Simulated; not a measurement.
Reaction (redistribution): dichlorosilane + `C[CH2][Al]([OH])[Cl]` → `CC[SiH](Cl)Cl` + `[OH][AlH][Cl]`

Calculated with an electronic-structure code (gas phase, PBE0-D4/def2-TZVP geometries, no zero-point term in ΔE). CBS: MP2 limit from def2 TZ/QZ plus the TZ coupled-cluster correction, frozen cores. This one scheme is used for every species. Functionals use def2-TZVPP. HSE06 is defined as in plane-wave codes. One conformer a species, not always the lowest.

Question: Is it downhill or uphill in electronic energy at CCSD(T)/CBS, and by how much? (Best estimate.)

Answer: The calculation gave: Downhill: ΔE = -15.9 kJ/mol.

Question: What do these levels give: r2SCAN-D4, BHLYP-D4, CAM-B3LYP-D4, ωB97X-V, r2SCANh, HSE06, CCSD/def2-SVP, CCSD(T)/def2-SVP, HF/def2-QZVPP, MP2/def2-QZVPP, SCS-MP2/def2-QZVPP, CCSD/CBS(def2)? (An estimate is asked.)

Answer: The calculation gave: r2SCAN-D4 -15.4, BHLYP-D4 -16.6, CAM-B3LYP-D4 -16.1, ωB97X-V -17.3, r2SCANh -14.9, HSE06 -13.4, CCSD/def2-SVP -15.2, CCSD(T)/def2-SVP -15.8, HF/def2-QZVPP -14.5, MP2/def2-QZVPP -17.4, SCS-MP2/def2-QZVPP -16.0, CCSD/CBS(def2) -15.4 kJ/mol.

Largest T1 diagnostic among the species: 0.011.

The D4 term adds −4.8 kJ/mol with B3LYP and −2.5 kJ/mol with PBE0; it sums over pairs of atoms, weighted by their polarisabilities, and B3LYP, whose exchange is more repulsive, gets the larger term. From BLYP to BHLYP (50 % exact exchange), in def2-TZVPP and without D4, ΔE moves by −4.7 kJ/mol. Leaving LDA and LC-ωPBE aside and taking each functional with its dispersion term where it has one, the values, not all of them listed here, spread over 12.8 kJ/mol, from B97M-V to B2PLYP. LDA lies −5.9 kJ/mol from PBE without D4.

B3LYP here is the variant with VWN-RPA as its local correlation; programs differ in this.

Wall times of runs on species here (5 to 11 atoms): CCSD(T)/def2-SVP single point (4 runs), 0.35 to 17 s each on 2 to 4 threads; B3LYP-D4/def2-TZVPP single point (4 runs), 1.1 to 28 s each on 2 to 4 threads; CCSD(T)/def2-TZVPP single point (4 runs), 5.5 s to 2.5 min each on 2 to 4 threads, plus one NVIDIA H100 GPU for one of the runs; CCSD(T)/def2-QZVPP single point, 3.2 min on 2 threads. The processor was Arm Neoverse V2 (where recorded). Some hosts and some GPUs were shared, and the program was a development build.
